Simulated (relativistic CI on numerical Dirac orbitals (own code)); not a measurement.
Radial Dirac CI calculation of Fm.

Command:

```sh
python run_levels.py task.json out
```

Input:

```
atom Fm  Z=100  charge=0  electrons=100
nucleus A=257  rms_radius_fm=5.2967
hamiltonian dirac-coulomb  breit=on  qed=on  c_scale=1
orbitals kli  potential=per-configuration
slater_scale 1
correlation none
mixing on
grid step=0.0125 r_max=393.8
scf mixing=0.4 start=thomas-fermi max_iterations=150 tolerance=2e-08 node_fill=0.05
configurations
  [Rn] 5f12 7s2
  [Rn] 5f12 7s 7p
  [Rn] 5f12 7p2
  [Rn] 5f13 7s
  [Rn] 5f12 7s 8s
end
```

Output:

```
SCF 1: [Rn] 5f12 7s2
 iter      energy (Ha)   residual   last orbital (Ha)
    1    -34865.940514   9.77e-01     -0.17589
    2    -34868.328599   4.53e-01     -0.18049
    3    -34868.654777   3.69e-01     -0.21806
    4    -34868.657098   3.67e-01     -0.21863
    5    -34869.109273   1.24e-01     -0.37802
    6    -34869.106326   9.22e-02     -0.32938
    7    -34805.654039   3.59e+00     -0.56399
    8    -34846.602883   3.28e+00     -0.53575
    9    -34869.090979   3.23e-02     -0.42982
   10    -34869.044250   2.96e-01     -0.17263
   11    -34869.105241   5.40e-02     -0.28625
   12    -34869.085743   1.46e-01     -0.28246
   13    -34869.090796   1.32e-01     -0.28705
   14    -34869.078955   1.58e-01     -0.28196
   15    -34869.108750   6.40e-02     -0.30187
   16    -34869.110618   6.96e-02     -0.30361
   17    -34869.110347   6.66e-02     -0.30338
   18    -34869.110069   6.74e-02     -0.30798
   19    -34869.109910   6.91e-02     -0.31073
   20    -34869.109874   6.91e-02     -0.31079
   21    -34869.109900   6.66e-02     -0.30675
   22    -34869.110601   8.74e-02     -0.33392
   23    -34869.110370   3.54e-03     -0.20268
   24    -34869.110398   1.74e-03     -0.20268
   25    -34869.110247   2.68e-04     -0.20276
   26    -34869.110210   7.51e-05     -0.20280
   27    -34869.110214   2.20e-05     -0.20284
   28    -34869.110210   7.39e-06     -0.20284
   29    -34869.110212   5.50e-06     -0.20284
   30    -34869.110212   2.88e-06     -0.20284
   31    -34869.110212   8.64e-08     -0.20284
   32    -34869.110212   4.09e-08     -0.20284
   33    -34869.110212   1.09e-08     -0.20284
SCF 2: [Rn] 5f12 7s 7p
 iter      energy (Ha)   residual   last orbital (Ha)
    1    -34865.866072   9.74e-01     -0.09363
    2    -34868.262288   4.60e-01     -0.09985
    3    -34868.867242   2.44e-01     -0.10653
    4    -34869.018970   3.83e-02     -0.10902
    5    -34869.027087   4.00e-03     -0.10816
    6    -34869.027496   2.26e-03     -0.10784
    7    -34869.028130   1.26e-03     -0.10777
    8    -34869.027974   2.87e-05     -0.10771
    9    -34869.027991   8.21e-06     -0.10771
   10    -34869.027989   4.49e-06     -0.10771
   11    -34869.027989   4.32e-08     -0.10771
   12    -34869.027989   2.81e-08     -0.10771
   13    -34869.027989   6.20e-09     -0.10771
SCF 3: [Rn] 5f12 7p2
 iter      energy (Ha)   residual   last orbital (Ha)
    1    -34865.741122   9.70e-01     -0.09363
    2    -34868.144877   4.60e-01     -0.10629
    3    -34868.756805   2.29e-01     -0.11680
    4    -34868.889349   4.06e-02     -0.12138
    5    -34868.897562   3.55e-03     -0.12045
    6    -34868.898145   1.82e-03     -0.12016
    7    -34868.898534   5.78e-04     -0.12016
    8    -34868.898483   1.04e-04     -0.12014
    9    -34868.898498   4.07e-05     -0.12014
   10    -34868.898503   9.74e-07     -0.12015
   11    -34868.898503   3.35e-08     -0.12015
   12    -34868.898503   1.19e-08     -0.12015
      ... 24 steps not shown
SCF 5: [Rn] 5f12 7s 8s
 iter      energy (Ha)   residual   last orbital (Ha)
    1    -34865.823045   9.73e-01     -0.06825
    2    -34868.219777   4.60e-01     -0.06919
    3    -34868.827132   2.43e-01     -0.07149
    4    -34868.978955   3.62e-02     -0.07218
    5    -34868.987177   3.54e-03     -0.07247
    6    -34868.987475   2.24e-03     -0.07262
    7    -34868.988024   8.00e-04     -0.07269
    8    -34868.987927   3.11e-05     -0.07269
    9    -34868.987934   5.23e-05     -0.07270
   10    -34868.987941   3.74e-06     -0.07270
   11    -34868.987941   3.20e-07     -0.07270
   12    -34868.987941   3.42e-08     -0.07270
   13    -34868.987941   1.49e-08     -0.07270
orbital energies (Ha): 5d3/2 -5.3452  5d5/2 -4.8295  6s -2.2470  6p1/2 -1.3925  6p3/2 -0.8524  5f5/2 -0.2806  5f7/2 -0.2101  7s -0.2028
configuration averages (Ha): Dirac-Coulomb, Breit, QED
  5f12 7s2                    -34869.110212   51.249143   36.771831
  5f12 7s 7p                  -34869.027989   51.248943   36.771406
  5f12 7p2                    -34868.898503   51.248698   36.770831
  5f13 7s                     -34868.967414   51.245944   36.770454
  5f12 7s 8s                  -34868.987941   51.248828   36.771513
levels: no., configuration, term, J, E (cm-1), weight
   1 5f12 7s2               3H   6                0.0  0.92
   2 5f12 7s2               3F   4             4046.2  0.57
   3 5f12 7s2               3H   5            13253.0  0.95
   4 5f12 7s 7p             5G*  6            13788.9  0.55
   5 5f12 7s2               3F   2            14861.1  0.44
   6 5f12 7s 7p             3I*  6            15803.8  0.34
   7 5f12 7s 7p             5I*  7            15849.6  0.37
   8 5f12 7s 7p             3G*  5            16377.1  0.32
   9 5f12 7s2               3H   4            17312.2  0.37
  10 5f12 7s 7p             3G*  4            17975.5  0.25
  11 5f12 7s2               3F   3            18545.4  0.95
  12 5f12 7s 7p             5I*  8            18787.3  0.98
  13 5f12 7s 7p             5H*  7            19683.1  0.60
  14 5f12 7s 7p             3G*  5            19723.9  0.22
lowest total energy -34781.195752 Ha
end: converged
```

Against the reference input this run has: nuclear radius 5.2967 fm, start potential thomas-fermi. The reference run ends at -34775.799572 Ha with Breit and QED terms. With a changed speed of light or nuclear radius the levels are not those of the real ion, and the QED model is not rescaled.

With so few configurations and no correlation, terms lie too far apart (by 10 to 50 % or more near neutrality), their order can be wrong, and levels of other configurations are missing. Terms and fine structure of an open d or f shell near neutrality can be off by tens of per cent either way.
